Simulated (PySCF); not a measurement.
Two species compared at the same levels of theory.

First species: meta-tolunitrile, C8H7N.
Atom-mapped SMILES: `[CH3:1][c:2]1[cH:3][cH:4][cH:5][c:6]([C:7]#[N:8])[cH:9]1` (hydrogens: H10, H11, H12 on C1; H13 on C3; H14 on C4; H15 on C5; H16 on C9)

Second species: C₈H₇N.
Geometry (GFN2-xTB, Å), atoms numbered from 1 in this order:
```xyz
16
C8H7N angstrom
C      4.1439   -0.6414    0.7425
C      3.0582   -0.3060    0.3517
C      1.8014    0.1046   -0.1251
C      0.6584   -0.3850    0.3723
N     -0.6135   -0.0421   -0.0316
C     -1.7544   -0.5732    0.5082
C     -2.8343   -0.0218   -0.1135
C     -2.3374    0.8874   -1.0768
C     -0.9766    0.8521   -1.0024
H      5.0897   -0.9365    1.0860
H      1.8144    0.8395   -0.9176
H      0.6839   -1.1203    1.1664
H     -1.7046   -1.3026    1.2930
H     -3.8652   -0.2353    0.0878
H     -2.9219    1.4921   -1.7416
H     -0.2496    1.3974   -1.5692
```

Levels: B3LYP/def2-SVPD for dipole moment, HOMO energy, LUMO energy, HOMO–LUMO gap, static isotropic polarisability and electronic spatial extent ⟨r²⟩ about the centre of nuclear charge; TDDFT B3LYP/def2-SVPD for lowest singlet excitation; TDA B3LYP/def2-SVPD for lowest triplet excitation (Tamm–Dancoff); GFN2-xTB for rotational constant A and rotational constant C. Geometries: GFN2-xTB. Each structure is a single optimised conformer of the isolated species, non-relativistic unless stated. Electronic properties by PySCF.

The conformers computed, where there is a choice (atom-mapped SMILES and torsion angles):
- `[CH:1]#[C:2]/[CH:3]=[CH:4]/[n:5]1[cH:6][cH:7][cH:8][cH:9]1`: C3–C4–N5–C6 180°

```tsv
property	column X	column Y
dipole moment	0.42 D	5.00 D
HOMO energy	-6.17 eV	-7.42 eV
LUMO energy	-1.41 eV	-1.73 eV
HOMO–LUMO gap	4.76 eV	5.69 eV
lowest singlet excitation	4.28 eV	5.00 eV
lowest triplet excitation (Tamm–Dancoff)	3.00 eV	3.76 eV
static isotropic polarisability	112.6 au	97.4 au
electronic spatial extent ⟨r²⟩ about the centre of nuclear charge	1539 bohr²	1246 bohr²
rotational constant A	7.862 GHz	3.347 GHz
rotational constant C	0.700 GHz	0.899 GHz
```

Task: Which column belongs to which species?

Result: Column X is the second species and column Y the first. The first has 16 atoms and 62 electrons, the second 16 and 62.

Task: How does each property change from the first species to the second?

Result: dipole moment -4.58 D; HOMO energy +1.25 eV; LUMO energy +0.32 eV; HOMO–LUMO gap -0.93 eV; lowest singlet excitation -0.72 eV; lowest triplet excitation (Tamm–Dancoff) -0.76 eV; static isotropic polarisability +15.2 au; electronic spatial extent ⟨r²⟩ about the centre of nuclear charge +293 bohr²; rotational constant A +4.515 GHz; rotational constant C -0.199 GHz.

On the first: The polarisability is 14.43 Å³ as a volume (1 au = 0.148185 Å³), or 1.57 au for each of the 62 electrons. In atomic units the dipole is 1.97 e·bohr (1 au = 2.5417 D).

On the second: The principal polarisabilities are 58.8, 88.8 and 190.3 au; their mean is the isotropic value. The polarisability is 16.69 Å³ as a volume (1 au = 0.148185 Å³), or 1.82 au for each of the 62 electrons.

Run times: of two timed runs behind this (TDDFT B3LYP/def2-SVPD; inputs of 16 atoms), the shorter took 34 s of wall time and the longer 39 s, on one thread (processor not recorded).
